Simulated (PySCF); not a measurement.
Job file and geometry (Å, from GFN2-xTB) of an NMR shielding run on SMILES C1=CC=C(S(C)(=O)=O)S1, C5H6O2S2, GIAO PBE0/pcSseg-1 NMR shielding, non-relativistic, gas phase (PySCF); density fitting, a coarse starting grid and PySCF grid level 2 are the driver's defaults:

```
{"job": {"kind": "nmr", "xc": "PBE0", "basis": "pcSseg-1"}, "charge": 0, "multiplicity": 1}
C     -2.245401     0.811484     0.543140
S     -1.536526    -0.607060    -0.335718
O     -2.009557    -0.593127    -1.690299
O     -1.737044    -1.791241     0.449497
C      0.203601    -0.251436    -0.336568
C      1.193888    -0.963227     0.264504
C      2.466782    -0.389072     0.055792
C      2.408044     0.741987    -0.696136
S      0.801619     1.125858    -1.174416
H     -2.019166     1.707191    -0.020750
H     -3.316029     0.660197     0.600625
H     -1.811066     0.841736     1.533942
H      1.000951    -1.858981     0.824901
H      3.378921    -0.800782     0.447321
H      3.216568     1.374462    -1.004712
```

Q: Write the output of this run.

A: 
```
coarse grid: 14576 points
cycle   1  E = -1139.8229468268  dE =  2.353e+00  |g| = 1.161e+00  |ddm| = 4.159e+00
cycle   2  E = -1139.0958987825  dE =  7.270e-01  |g| = 2.283e+00  |ddm| = 3.542e+00
cycle   3  E = -1140.0623789672  dE = -9.665e-01  |g| = 2.132e-01  |ddm| = 2.723e+00
cycle   4  E = -1140.0706054389  dE = -8.226e-03  |g| = 1.177e-01  |ddm| = 3.235e-01
cycle   5  E = -1140.0737474468  dE = -3.142e-03  |g| = 4.074e-02  |ddm| = 1.381e-01
cycle   6  E = -1140.0741681384  dE = -4.207e-04  |g| = 6.858e-03  |ddm| = 4.159e-02
cycle   7  E = -1140.0741791373  dE = -1.100e-05  |g| = 2.155e-03  |ddm| = 9.248e-03
cycle   8  E = -1140.0741801162  dE = -9.789e-07  |g| = 6.284e-04  |ddm| = 2.277e-03
final grid: 134184 points
cycle   9  E = -1140.1537505838  dE = -1.874e-05  |g| = 1.303e-02  |ddm| = 3.557e-02
cycle  10  E = -1140.1536906228  dE =  5.996e-05  |g| = 2.061e-02  |ddm| = 3.316e-02
cycle  11  E = -1140.1537876784  dE = -9.706e-05  |g| = 2.297e-03  |ddm| = 2.282e-02
cycle  12  E = -1140.1537887350  dE = -1.057e-06  |g| = 4.548e-04  |ddm| = 2.376e-03
cycle  13  E = -1140.1537887737  dE = -3.870e-08  |g| = 2.287e-04  |ddm| = 6.490e-04
cycle  14  E = -1140.1537887855  dE = -1.180e-08  |g| = 3.801e-05  |ddm| = 2.280e-04
cycle  15  E = -1140.1537887858  dE = -2.915e-10  |g| = 1.648e-05  |ddm| = 5.384e-05
converged SCF energy = -1140.1537887858

GIAO shielding tensors (ppm)
atom      isotropic    diamagn.    paramagn.     s11        s22        s33       span
  0 C      134.318     255.870    -121.552    108.465    111.009    183.480     75.016
  1 S      222.448    1050.195    -827.746     59.332    205.843    402.170    342.838
  2 O       97.119     396.923    -299.804     46.753     73.251    171.354    124.601
  3 O      130.395     399.679    -269.284     86.809    111.804    192.571    105.762
  4 C       31.973     274.322    -242.349    -26.151     22.947     99.122    125.273
  5 C       50.916     249.965    -199.048    -23.482     22.336    153.895    177.377
  6 C       56.231     255.319    -199.087    -24.556     40.570    152.680    177.236
  7 C       45.108     263.176    -218.067    -49.598     45.436    139.487    189.084
  8 S      270.395    1058.521    -788.126    132.458    267.693    411.034    278.576
  9 H       28.817      31.057      -2.240     24.880     28.968     32.602      7.721
 10 H       28.682      26.968       1.714     25.607     26.494     33.945      8.339
 11 H       29.133      31.443      -2.311     26.531     27.529     33.338      6.807
 12 H       23.980      32.913      -8.933     20.382     23.736     27.822      7.440
 13 H       24.484      30.432      -5.948     21.151     24.721     27.580      6.428
 14 H       24.145      30.990      -6.846     21.214     24.254     26.966      5.751
```

Q: Turn these shieldings into chemical shifts. δ = σ(ref) − σ, references computed at the same level: TMS for $^{13}$C (186.93 ppm), $^{1}$H (31.72 ppm); CS2 for $^{33}$S (503.73 ppm); $^{17}$O (336.08 ppm) against H2O.

A: Averaging equivalent atoms: C 4: 155.0; C 7: 141.8; C 5: 136.0; C 6: 130.7; C 0: 52.6; S 1: 281; S 8: 233; O 2/3: 222.3; H 12: 7.74; H 14: 7.57; H 13: 7.23; H 9/10/11: 2.84 ppm. Experimental scales use liquid or dissolved standards, which lie at an offset from isolated H2O (liquid H2O: subtract about 36 ppm).

Size and cost of the density-fitted run: 197 basis functions, 41 s wall time on 1 thread of an x86-64 server CPU, shared host.
